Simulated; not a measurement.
Reaction (substitution at a C–C bond): `C[CH2][Sn][F]` + `O[SiH](Br)O[SiH3]` → `CO[SiH](Br)O[SiH3]` + `[CH3][Sn][F]`

Computed with an electronic-structure code on PBE0-D4/def2-TZVP structures; ΔE is electronic, products minus reactants. CBS: MP2 limit from def2 TZ/QZ plus the TZ coupled-cluster correction, frozen cores. Functionals use def2-TZVPP. def2 core potentials past Kr. For Br, Sn outer-core shells are correlated without core-valence functions, which leaves a few kJ/mol of doubt a bond. Scalar relativity is left out up to krypton. Each species was taken in one conformer, which may not be the lowest.

`C[CH2][Sn][F]`:

Z-matrix (Å, degrees):
```
C
C 1 1.523
H 1 1.092 2 111.2
H 1 1.095 2 111.8 3 120.8
H 1 1.094 2 111.6 3 -119.5
Sn 2 2.189 1 114.9 3 52.2
H 2 1.100 1 110.5 3 -65.5
H 2 1.096 1 111.9 3 176.9
F 6 1.954 2 93.5 1 -34.9
```

`O[SiH](Br)O[SiH3]`:

```xyz
10

O    -1.372   -0.572   -1.982
Si   -1.157    0.294   -0.626
Br   -2.171   -0.714    1.083
O     0.403    0.459   -0.236
Si    1.555    0.171    0.902
H    -1.201   -1.515   -1.968
H    -1.772    1.606   -0.858
H     1.752   -1.292    1.063
H     1.152    0.766    2.200
H     2.811    0.796    0.424
```

`CO[SiH](Br)O[SiH3]`:

```xyz
13

C    -1.481    1.719    1.116
O    -0.984    0.720    0.252
Si   -0.126   -0.581    0.695
Br    1.653    0.079    1.860
O     0.344   -1.353   -0.636
Si    1.365   -1.275   -1.924
H    -2.027    2.444    0.510
H    -0.665    2.231    1.634
H    -2.165    1.299    1.860
H    -0.896   -1.497    1.555
H     1.701    0.138   -2.231
H     2.604   -2.028   -1.611
H     0.678   -1.896   -3.081
```

`[CH3][Sn][F]`:

```xyz
6

C     0.571    0.201   -0.231
Sn   -0.588   -1.357    0.750
F    -2.232   -0.306    0.696
H     0.492    1.122    0.353
H     0.133    0.401   -1.214
H     1.624   -0.061   -0.354
```

| level | ΔE (eV) |
| --- | --- |
| ωB97M-V | 0.41 |
| CCSD(T)/def2-TZVPP | 0.42 |

What does CCSD(T)/CBS give? (Estimate.)

Computed: +0.44 eV. The listed levels differ from it by -0.03, -0.02 eV.

Largest T1 diagnostic among the species: 0.015.

In def2-TZVPP, CCSD(T) changes the Hartree–Fock value by +0.13 eV (the triples alone add +0.01 eV) and MP2 changes it by +0.19 eV.

CCSD(T)/CBS has its own doubt, a few kJ/mol and more with outer-core shells, so smaller differences from it don't rank the levels.

Wall times of runs on species here (6 to 13 atoms): PBE0-D4/def2-TZVPP single point (4 runs), 1.4 to 7 s each on 2 to 4 threads, plus one NVIDIA H100 GPU for one of the runs; wB97M-V/def2-TZVPP single point (4 runs), 5.5 to 12 s each on 2 to 4 threads, plus one NVIDIA H100 GPU for one of the runs; PBE0-D4/def2-TZVP relaxation (4 runs), 12 s to 4.5 min each on 2 to 4 threads, plus one NVIDIA H100 GPU for one of the runs; PBE0-D4/def2-TZVP vibrational analysis (3 runs), 45 s to 3 min each on 2 to 4 threads. They ran on various AMD EPYC and Arm Neoverse processors (where recorded). Some hosts and some GPUs were shared with other jobs. The program was a development build.
